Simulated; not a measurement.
`C#CBP`. Charge 0, multiplicity 1.

```
atom    x (Å)    y (Å)    z (Å)
  C1  -0.8784  -1.9134  -0.8397
  C2  -0.7000  -0.7825  -0.4507
  B3  -0.4624   0.6144   0.0484
  P4   1.2730   1.3171   0.1671
  H5  -1.0439  -2.9084  -1.1833
  H6  -1.3832   1.3491   0.2453
  H7   2.0154   0.2275   0.6718
  H8   1.1796   2.0962   1.3411
```

Problem. What are the harmonic wavenumbers in cm⁻¹ at PBE0-D4/def2-TZVP (finite differences of forces, unscaled)? (Estimate.)

Solution. The calculation gave: 142, 206, 349, 401, 475, 623, 648, 774, 786, 815, 919, 1089, 1142, 2160, 2451, 2471, 2636, 3468.

Problem. Is this a minimum?

Solution. Yes, all 18 modes are real.

Problem. Give the ideal-gas thermochemistry at 298.15 K and 1 bar (rigid rotor, harmonic oscillator; point group C1, symmetry number 1).

Solution. Zero-point energy 128.9 kJ/mol; H(298) − E = 146.0 kJ/mol; entropy 305.8 J/(mol·K), of which translation 161.8, rotation 104.6, vibration 39.3; G(298) − E = 54.9 kJ/mol.

Problem. Rotational constants (cm⁻¹)?

Solution. 0.9041, 0.08873, 0.08189.

Wall times of runs on this molecule (8 atoms): PBE0-D4/def2-TZVP relaxation, 21 s; PBE0-D4/def2-TZVP vibrational analysis, 94 s. They ran on 2 threads of Arm Neoverse V1. The hosts were shared with other jobs. The program was a development build.
